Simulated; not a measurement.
Abstraction of F: Ge(CH3)F3 + AlHF → Ge(CH3)F2 + AlHF2

Species: Ge(CH3)F3, singlet; AlHF `[F][AlH]`, doublet; Ge(CH3)F2, doublet; AlHF2 `[F][AlH][F]`, singlet. A radical takes F: the energy is the difference in strength between the Ge–F bond broken and the Al–F bond made.

Shapes, held fixed at every level: PBE0-D4/def2-TZVP. Programs: an electronic-structure code. The zero-point and thermal change to 298 K, harmonic and unscaled (PBE0-D4/def2-TZVP), is +1.4 kJ/mol.

| level | kind | ΔH(298 K) (kJ/mol) | less CCSD(T)/def2-TZVPP | core time (sum over the molecules) |
| --- | --- | --- | --- | --- |
| HF/def2-TZVPP | Hartree–Fock | -90.6 | +7.5 | – |
| r2SCAN-D4/def2-TZVPP | meta-GGA | -104.8 | -6.7 | 32 s |
| B3LYP-D4/def2-TZVPP | global hybrid | -114.3 | -16.2 | 30 s |
| PBE0-D4/def2-TZVPP | global hybrid | -99.7 | -1.6 | 21 s |
| B2PLYP/def2-TZVPP | double hybrid | -109.7 | -11.6 | 36 s |
| CCSD(T)/def2-SVP | coupled cluster or CI | -94.5 | +3.6 | 60 s |
| CCSD(T)/def2-TZVPP | coupled cluster or CI | -98.1 | 0.0 | 3.9 min |

The highest level, CCSD(T)/def2-TZVPP, gives ΔH(298 K) = -98.1 kJ/mol; the levels span -114.3 to -90.6. The column of differences is taken from that level and isn't an error. No measured value is set beside it here. Open shells run unrestricted. Relativity is left out for Ge. Outer-core shells of Ge are correlated, in sets that cover them unevenly. Core time is wall time times threads, on shared x86 and Arm servers, and rough.

Cost: 28 timed runs behind this (inputs of 3 to 8 atoms) took 0.45 s to 2.2 min of wall time each (median 2.8 s), on 2 to 4 threads of AMD EPYC 7R13 or AMD EPYC 9R45 (where recorded), plus one NVIDIA H100 GPU for one of the runs. Some hosts and some GPUs were shared, and the program was a development build.
